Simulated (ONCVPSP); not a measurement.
# plutonium (Pu), ONCV: configuration errors across variants

- Element: Pu (Z = 94)
- Generator: ONCVPSP 4.0.1
- Type: optimised norm-conserving Vanderbilt (ONCV)
- Functional: PBE
- Relativity: scalar-relativistic
- Frozen core: [Xe] 4f14 5d10
- Valence charge: 16
- Reference configuration: 5f5 6s2 6p6 6d1 7s2
- Partial waves: 6s+7s: rc 2.25 bohr, ncon 4, nbas 8, qcut 5.8 1/bohr, 2 projectors; 6p: rc 2.85 bohr, ncon 3, nbas 6, qcut 4 1/bohr, 2 projectors, debl 0.6 Ha; 6d: rc 4.00 bohr, ncon 3, nbas 8, qcut 4 1/bohr, 2 projectors, debl 1.8 Ha; 5f: rc 1.85 bohr, ncon 4, nbas 9, qcut 11.2 1/bohr, 1 projector
- Local potential: polynomial inside 1.65 bohr (lpopt 5, dvloc0 2 Ha)
- Core correction: Teter function fitted to the true core (icmod 2), fcfact 0.65

In the p channel the program set the typed energies aside and used -0.907, 0.250 Ha.

All-electron excitation energies from the reference (eV): (1) 5f6 6s2 6p6 6d0 7s2 -1.828; (2) 5f6 6s2 6p6 6d0 7s1 4.501; (3) 5f6 6s2 6p6 6d0 7s0 16.221; (4) 5f6 6s2 6p6 6d0 7s0 7p1 8.405.

Errors AE − PS in meV (a dash: test not solved or not reliable):

```tsv
change	(1)	(2)	(3)	(4)	bound ghosts	GHOST(+) flags above zero
base	-67	-65	-60	-64	none	s, d
p: debl 1.35	-67	-66	-61	-64	none	s, d
p: debl 1.8	-69	-67	-62	-63	none	s, d
p: debl 4.95	-60	-59	-57	+25	none	s, p, d
```

(1) Give the same row for: p: debl 2.8.

## Answers

(1) -70, -69, -64, -54; bound ghosts: none; GHOST(+) flags above zero: s, d.

Time and hardware: 5 timed runs behind this took 6.4 to 6.5 s of wall time each (median 6.4 s), on one thread (processor not recorded).
